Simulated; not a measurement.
Reaction (ligand exchange at a Ga–Cl bond): `[Cl][GaH2]` + `NBO` → `OB[NH][GaH2]` + HCl

Isolated molecules relaxed with PBE0-D4/def2-TZVP; ΔE leaves out vibrations. CBS: MP2 limit from def2 TZ/QZ plus the TZ coupled-cluster correction, frozen cores. This one scheme is used for every species. DFT in def2-TZVPP. B3LYP here is the variant with VWN-RPA as its local correlation; programs differ in this. HSE06 is defined as in plane-wave codes. For Ga outer-core shells are correlated without core-valence functions, which leaves a few kJ/mol of doubt a bond. Scalar relativity is left out up to krypton. Each species was taken in one conformer, which may not be the lowest. Close contacts that the SMILES don't draw, and that count in the energies: Ga···O 2.21 Å in `OB[NH][GaH2]`.

`[Cl][GaH2]`:

Cartesian coordinates in Å:
```
Cl -1.930 -0.219 0.014
Ga 0.205 0.023 -0.001
H 0.888 -0.037 1.395
H 0.837 0.232 -1.408
```

`NBO`:

Cartesian coordinates in Å:
```
N -0.437 -0.785 0.577
B 0.240 0.305 0.025
O 0.072 0.578 -1.308
H -1.043 -1.378 0.036
H -0.358 -1.039 1.544
H 0.952 0.981 0.718
H 0.575 1.340 -1.592
```

`OB[NH][GaH2]`:

```xyz
9

O    -1.034    0.663    0.065
B     0.072    0.826   -0.813
N     0.992   -0.152   -0.511
Ga    0.082   -1.048    0.918
H    -1.784    1.252    0.013
H     0.083    1.699   -1.629
H     1.874   -0.284   -0.969
H     0.460   -0.629    2.379
H    -0.744   -2.327    0.547
```

HCl:

```xyz
2

Cl    0.164    0.094    0.611
H    -0.164   -0.094   -0.611
```

```json
{"level": "LDA (SPW92)", "ΔE (kJ/mol)": "84.3", "difference from CCSD(T)/CBS": "-3.4"}
{"level": "B3LYP-D4", "ΔE (kJ/mol)": "100.3", "difference from CCSD(T)/CBS": "12.6"}
{"level": "ωB97X-V", "ΔE (kJ/mol)": "94.7", "difference from CCSD(T)/CBS": "7.0"}
{"level": "ωB97M-V", "ΔE (kJ/mol)": "94.2", "difference from CCSD(T)/CBS": "6.5"}
{"level": "B2PLYP", "ΔE (kJ/mol)": "98.3", "difference from CCSD(T)/CBS": "10.6"}
{"level": "revPBE", "ΔE (kJ/mol)": "109.6", "difference from CCSD(T)/CBS": "21.9"}
{"level": "r2SCAN", "ΔE (kJ/mol)": "97.2", "difference from CCSD(T)/CBS": "9.5"}
{"level": "B3LYP", "ΔE (kJ/mol)": "107.7", "difference from CCSD(T)/CBS": "20.0"}
{"level": "HSE06", "ΔE (kJ/mol)": "102.7", "difference from CCSD(T)/CBS": "15.0"}
{"level": "BHLYP", "ΔE (kJ/mol)": "107.1", "difference from CCSD(T)/CBS": "19.4"}
{"level": "CAM-B3LYP", "ΔE (kJ/mol)": "100.4", "difference from CCSD(T)/CBS": "12.7"}
{"level": "LC-ωPBE", "ΔE (kJ/mol)": "94.7", "difference from CCSD(T)/CBS": "7.0"}
{"level": "HF/def2-SVP", "ΔE (kJ/mol)": "112.0", "difference from CCSD(T)/CBS": "24.3"}
{"level": "MP2/def2-SVP", "ΔE (kJ/mol)": "85.6", "difference from CCSD(T)/CBS": "-2.1"}
{"level": "CCSD/def2-SVP", "ΔE (kJ/mol)": "88.4", "difference from CCSD(T)/CBS": "0.7"}
{"level": "CCSD/CBS(def2)", "ΔE (kJ/mol)": "91.3", "difference from CCSD(T)/CBS": "3.6"}
{"level": "CCSD(T)/CBS", "ΔE (kJ/mol)": "87.7", "difference from CCSD(T)/CBS": "0"}
```

Largest T1 diagnostic among the species: 0.013.

Leaving LDA and LC-ωPBE aside and taking each functional with its dispersion term where it has one, the values, not all of them listed here, spread over 7.7 kJ/mol, from PBE-QIDH to BHLYP-D4. LDA lies −18.5 kJ/mol from PBE without D4. The D4 term adds −7.4 kJ/mol with B3LYP and −3.9 kJ/mol with PBE0; it sums over pairs of atoms, weighted by their polarisabilities, and B3LYP, whose exchange is more repulsive, gets the larger term.

CCSD(T)/CBS has its own doubt, a few kJ/mol and more with outer-core shells, so smaller differences from it don't rank the levels.

Wall times of runs on species here (2 to 9 atoms): CCSD(T)/def2-SVP single point (4 runs), 0.1 to 6.5 s each; BHLYP-D4/def2-TZVPP single point (4 runs), 0.25 to 3.8 s each; B3LYP-D4/def2-TZVPP single point (4 runs), 0.25 to 6.5 s each; wB97X-V/def2-TZVPP single point (4 runs), 0.6 to 10 s each; PBE0-D4/def2-TZVP relaxation (4 runs), 0.65 to 38 s each; PBE0-D4/def2-TZVP vibrational analysis (4 runs), 1.5 s to 2.4 min each. They ran on 2 to 4 threads of Arm Neoverse V2 (where recorded). Some hosts were shared, so the times are rough. The program was a development build.
